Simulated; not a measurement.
Trend from O to Po: ionisation energy by Delta-SCF between NIST ground configurations, and size. All-electron calculation, scalar-relativistic Kohn-Sham, PBE, spin-polarised, spherical densities, finite nucleus; open shells are filled with parallel spins first (spin-orbit coupling, left out, can overturn this in heavy ions); Fermi nuclear charge, rms radius of each element as measured or else 0.836 A^(1/3) + 0.57 fm. Program: a radial shooting solver on a logarithmic mesh with Libxc functionals.

species,configuration,IE (eV),NIST (eV),kind,-e(HOMO) (eV),outermost,<r> outermost (bohr),r at 0.001 e/bohr^3 (bohr)
O,[He] 2s2 2p4,13.671,13.618,exp.,7.186 (2p),2p,1.33,3.28
S,[Ne] 3s2 3p4,10.230,10.360,exp.,5.977 (3p),3p,2.12,4.07
Se,[Ar] 3d10 4s2 4p4,9.517,9.752,exp.,5.605 (4p),4p,2.34,4.27
Te,[Kr] 4d10 5s2 5p4,8.646,9.010,exp.,5.199 (5p),5p,2.71,4.61
Po,[Hg] 6p4,8.219,8.418,exp.,4.921 (6p),6p,2.86,4.72

Reference values: NIST Atomic Spectra Database (exp. = measured, semi-emp. = semi-empirical, theory = theoretical value adopted there). Open shells are spherical and high-spin; term and fine-structure splittings are not resolved. Spin-orbit splitting is averaged out at the scalar-relativistic level.

Timing: 10 timed runs behind this took 0.07 to 0.29 s of wall time each (median 0.16 s), on one thread (processor not recorded).
